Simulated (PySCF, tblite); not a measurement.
Isomers of C6H14Ge. Calculated harmonic vibrations of the isolated species, GFN2-xTB (tblite), most abundant isotopes, no scaling. The method is semi-empirical: single wavenumbers can be off by several per cent or more. Modes of hydrogen on germanium can be 10 to 20 % off. One conformer each.

Electronic energies: PBE0-D3(BJ)/def2-SVP at its own geometries (PySCF, gas phase).

```
                        SMILES  electronic energy, lowest = 0 (kcal/mol)
     [CH3][GeH]1[CH2]CCC[CH2]1                                       2.4
        CC[C@H]1CC[CH2][GeH2]1                                      11.3
    C=C(C)[C@@H](C)[CH2][GeH3]                                      32.6
[CH3][Ge]1([CH3])[CH2]CC[CH2]1                                       0.0
```

**Question.** How do GFN2-xTB zero-point energies change the relative energies?

**Answer.** 
```
                        SMILES  ZPE (kcal/mol)  of it from modes above 1550 cm⁻¹  electronic (kcal/mol)  with ZPE, lowest = 0 (kcal/mol)  lowest mode (cm⁻¹)  rings
[CH3][Ge]1([CH3])[CH2]CC[CH2]1           114.0                              60.0                    0.0                              0.0                  71      1
     [CH3][GeH]1[CH2]CCC[CH2]1           113.9                              57.9                    2.4                              2.3                  83      1
        CC[C@H]1CC[CH2][GeH2]1           113.0                              56.5                   11.3                             10.3                  82      1
    C=C(C)[C@@H](C)[CH2][GeH3]           109.5                              58.7                   32.6                             28.1                  45      0
```

The zero-point energies span 4.5 kcal/mol, from `C=C(C)[C@@H](C)[CH2][GeH3]` to `[CH3][Ge]1([CH3])[CH2]CC[CH2]1`. The order is unchanged.

**Question.** And how do the electronic energies of GFN2-xTB itself compare?

**Answer.** `[CH3][Ge]1([CH3])[CH2]CC[CH2]1` 6.8; `[CH3][GeH]1[CH2]CCC[CH2]1` 1.4; `CC[C@H]1CC[CH2][GeH2]1` 0.0; `C=C(C)[C@@H](C)[CH2][GeH3]` 15.9 kcal/mol, lowest = 0. Against the energies above, taken from the same isomer `[CH3][Ge]1([CH3])[CH2]CC[CH2]1`, the largest difference is 23.5 kcal/mol. The two levels were optimised apart and needn't hold the same conformer.

**Question.** What do entropy and thermal enthalpy add at 298.15 K and 1 bar (rigid rotor, harmonic oscillator, one conformer each)?

**Answer.** 
| SMILES | point group | symmetry number | S (cal/(mol K)) | H − H(0) (kcal/mol) | ZPE + H − H(0) − TS (kcal/mol) |
| --- | --- | --- | --- | --- | --- |
| [CH3][Ge]1([CH3])[CH2]CC[CH2]1 | C2 | 2 | 97.7 | 7.11 | 92.0 |
| [CH3][GeH]1[CH2]CCC[CH2]1 | Cs | 1 | 93.9 | 6.45 | 92.3 |
| CC[C@H]1CC[CH2][GeH2]1 | C1 | 1 | 92.6 | 6.27 | 91.7 |
| C=C(C)[C@@H](C)[CH2][GeH3] | C1 | 1 | 100.8 | 7.21 | 86.6 |

Wall-clock times with 21 atoms in the input: PBE0-D3(BJ)/def2-SVP geometry optimisation in PySCF (4 runs), 2.2 to 6.6 min each. They ran on one thread of Arm Neoverse N1 or Intel Xeon at 2.7 GHz. The times give a sense of scale. The hosts were shared, so the times are rough.
